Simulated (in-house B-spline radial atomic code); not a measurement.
Orbital energies and mean radii along the 101-electron series, configuration [Rn] 5f14 6d1. The effective charge is n√(-2ε), a non-relativistic measure. Computed with an all-electron radial atomic-structure program (B-spline basis): non-relativistic Hartree-Fock, average of the configuration, point nuclei.

For ions that NIST doesn't list, the configuration is carried over from the isoelectronic series.

This level leaves out relativity, spin-orbit splitting included, which matters for heavy ions.

| ion | Z | energy of 5s (Eh) | mean radius of 5s (bohr) | energy of 6s (Eh) | mean radius of 6s (bohr) | energy of 6p (Eh) | mean radius of 6p (bohr) | effective charge of 5s |
| --- | --- | --- | --- | --- | --- | --- | --- | --- |
| Db4+ | 105 | -16.922 | 0.61399 | -3.7648 | 1.3624 | -2.8517 | 1.4893 | 29.088 |
| Sg5+ | 106 | ? | ? | ? | ? | ? | ? | ? |
| Bh6+ | 107 | -19.439 | 0.59535 | -5.1766 | 1.2769 | -4.1628 | 1.3768 | 31.176 |
| Hs7+ | 108 | -20.785 | 0.58636 | -5.9404 | 1.2387 | -4.8761 | 1.3284 | 32.237 |
| Mt8+ | 109 | -22.186 | 0.5776 | -6.7407 | 1.2031 | -5.626 | 1.2843 | 33.306 |
| Ds9+ | 110 | ? | ? | ? | ? | ? | ? | ? |
| Rg10+ | 111 | -25.144 | 0.56074 | -8.4466 | 1.1388 | -7.2313 | 1.2064 | 35.457 |
| Cn11+ | 112 | -26.7 | 0.55262 | -9.3506 | 1.1096 | -8.0851 | 1.1718 | 36.537 |

Question: Fill in the row of Sg5+.

Answer: energy of 5s (Eh): -18.15; mean radius of 5s (bohr): 0.60455; energy of 6s (Eh): -4.4507; mean radius of 6s (bohr): 1.318; energy of 6p (Eh): -3.4874; mean radius of 6p (bohr): 1.4301; effective charge of 5s: 30.125.

Question: Fill in the row of Ds9+.

Answer: energy of 5s (Eh): -23.639; mean radius of 5s (bohr): 0.56906; energy of 6s (Eh): -7.5764; mean radius of 6s (bohr): 1.1699; energy of 6p (Eh): -6.4113; mean radius of 6p (bohr): 1.2438; effective charge of 5s: 34.38.

Question: How does the screening of 5s change?

Answer: Z less the effective charge goes from 75.91 at Z = 105 to 75.46 at Z = 112.

Timing: 8 timed runs behind this took 0.1 to 0.18 s of wall time each (median 0.14 s), on one thread (processor not recorded).
